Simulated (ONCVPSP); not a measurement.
Debugging a pseudopotential input (In (Z = 49), ONCVPSP 4.0.1)

Command:

```bash
oncvpsp.x < In.dat > In.out
```

Input:

```
# ATOM AND REFERENCE CONFIGURATION
# atsym  z   nc   nv     iexc    psfile
  In 49.00    8    3  -116133      upf
#
#   n    l    f
    1    0    2.00
    2    0    2.00
    2    1    6.00
    3    0    2.00
    3    1    6.00
    3    2   10.00
    4    0    2.00
    4    1    6.00
    4    2   10.00
    5    0    2.00
    5    1    1.00
#
# PSEUDOPOTENTIAL AND OPTIMIZATION
# lmax
    2
#
#   l,   rc,      ep,       ncon, nbas, qcut
    0    2.25    0.00    4    9    3.20
    1    2.30    0.00    5    9    3.80
    2    1.50    0.00    5   10    9.30
#
# LOCAL POTENTIAL
# lloc, lpopt,  rc(5),   dvloc0
    2    5    1.50    0.00
#
# VANDERBILT-KLEINMAN-BYLANDER PROJECTORs
# l, nproj, debl
    0    2    2.40
    1    2    2.20
    2    0    1.00
#
# MODEL CORE CHARGE
# icmod, fcfact, rcfact
    5    0.65    1.00
#
# LOG DERIVATIVE ANALYSIS
# epsh1, epsh2, depsh
   -2.00    5.00    0.02
#
# OUTPUT GRID
# rlmax, drl
    6.00    0.01
#
# TEST CONFIGURATIONS
# ncnf
    4
# nvcnf
#   n    l    f
    3
    4    2   10.00
    5    0    2.00
    5    1    0.00
#
    3
    4    2   10.00
    5    0    1.00
    5    1    0.00
#
    3
    4    2   10.00
    5    0    0.00
    5    1    0.00
#
    3
    4    2    9.00
    5    0    2.00
    5    1    1.00
#
```

This is an input that runs to its end, with one change: model core set to icmod 5, fcfact 0.65, rcfact 1.00. The unchanged file is no sound one. Note: ghosts flagged at negative energy: s at -98.3 eV; GHOST(+) flagged for p at 24.7 eV. A true bound ghost makes a file unfit for plane-wave use.

Problem. How does the run end?

Solution. The program refuses the input: "test_data: must have 0<= icmod <=4".

```
ONCVPSP  (Optimized Norm-Conservinng Vanderbilt PSeudopotential)
scalar-relativistic version 4.0.1

test_data: must have 0<= icmod <=4
ERROR: test_data found   1 ERROR; stopping
```
